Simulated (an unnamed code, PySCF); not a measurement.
B(F)(Cl)2(NH3) (BCl2FH3N), SMILES FB(Cl)Cl.N (of its parts, which are bonded in the computed structure), neutral, multiplicity 1.

Coordinates come from a TPSSh-D3(BJ)/def2-SVP optimisation.

Vertical ionisation energy (IE) and electron affinity (EA) in eV. Rows of orbital energies are one-electron estimates. Where ΔSCF, EOM or ADC give a negative EA the extra electron is unbound and the value depends on the basis.

```
level                                                                        IE     EA
------------------------------------------------------------------------  -----  -----
−ε(HOMO), −ε(LUMO), ωB97X/def2-TZVP (PySCF)                               10.60  -1.79
−ε(HOMO), −ε(LUMO), PBE/def2-TZVP (PySCF)                                  6.73   1.14
ΔSCF, CAM-B3LYP/def2-SVPD (unnamed code), final states of multiplicity 2 and 2  10.76  -0.63
ΔSCF, PBE/def2-SVPD (unnamed code), final states of multiplicity 2 and 2        10.14  -0.46
```

### Question
What vertical singlet–triplet gap does ΔSCF give with CAM-B3LYP/def2-SVPD (unnamed code) and with PBE/def2-SVPD (unnamed code)? (An estimate is asked for; the answer gives what the named calculation found.)

### Answer
7.37 and 6.56 eV (triplet above singlet where positive).
